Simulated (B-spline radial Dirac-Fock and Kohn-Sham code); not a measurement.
**How the binding energies of Ra⁴²⁺ add up**

System: radium as Ra⁴²⁺, 1s2 2s2 2p6 3s2 3p6 3d10 4s2 4p6 4d10; nuclear rms radius 5.7211 fm (A = 226).

Input file task.json (cfg lists n, l and occupation; rrms is the nuclear radius in fm):

```json
{"items": [{
  "Z": 88,
  "q": 42,
  "cfg": [[1, 0, 2], [2, 0, 2], [2, 1, 6], [3, 0, 2], [3, 1, 6], [3, 2, 10], [4, 0, 2], [4, 1, 6], [4, 2, 10]],
  "A": 226,
  "rrms": 5.7211,
  "do": ["binding"]
}]}
```

Launch: `python xray_run.py task.json out`

Level of theory: Dirac-Fock ΔSCF + Breit + QED; an atomic code on a B-spline grid. No correlation. Energies are counted from the vacuum level.

All terms are in eV, carry their sign (relaxation lowers the binding energy) and add up to the binding energy; ⟨r⟩ is the mean radius of the orbital in the initial state.

```tsv
subshell	−ε (Koopmans)	relaxation	Breit	self-energy	vacuum polarisation	binding energy	⟨r⟩ (bohr)
1s	106476.5	-72.43	-412.30	-285.74	66.98	105773.0	0.015
2s	21225.7	-32.47	-50.98	-45.32	10.16	21107.1	0.060
2p1/2	20474.5	-37.89	-83.67	-3.03	0.99	20350.9	0.049
2p3/2	17396.9	-32.72	-46.81	-4.04	-0.31	17313.0	0.059
3s	6701.0	-10.18	-10.56	-10.78	2.39	6671.9	0.156
3p1/2	6364.8	-11.30	-17.33	-0.99	0.26	6335.4	0.147
3p3/2	5645.3	-9.50	-9.31	-1.09	-0.09	5625.3	0.164
3d3/2	5113.8	-11.96	-7.75	0.70	-0.11	5094.6	0.142
3d5/2	4966.0	-11.28	-5.25	0.31	-0.10	4949.7	0.147
4s	2869.3	-1.82	-3.13	-3.27	0.73	2861.8	0.324
4p1/2	2717.1	-1.95	-5.03	-0.29	0.08	2709.9	0.320
4p3/2	2498.5	-1.59	-2.61	-0.33	-0.03	2494.0	0.346
4d3/2	2254.5	-1.80	-2.06	0.20	-0.03	2250.8	0.337
4d5/2	2210.6	-1.65	-1.32	0.08	-0.03	?	0.344
```

Q: Which binding energy belongs in the row of 4d5/2?

A: 2207.7 eV, the sum of the terms in that row (to rounding).

For the deepest level, K (1s), the Breit terms make up -0.390 % of the binding energy, QED -0.207 % and orbital relaxation -0.068 %.

Spin-orbit splittings: 2p 3037.9 eV, 3p 710.1 eV, 3d 145.0 eV, 4p 215.9 eV, 4d 43.10 eV.

Going to the tabulated ground configuration of the next ion removes an electron from N5 (4d5/2), computed at 2207.7 eV. NIST lists 2208 ± 4 eV as the ionisation energy of this species (theoretical), +0.34 eV from the computed value, within the stated uncertainty.
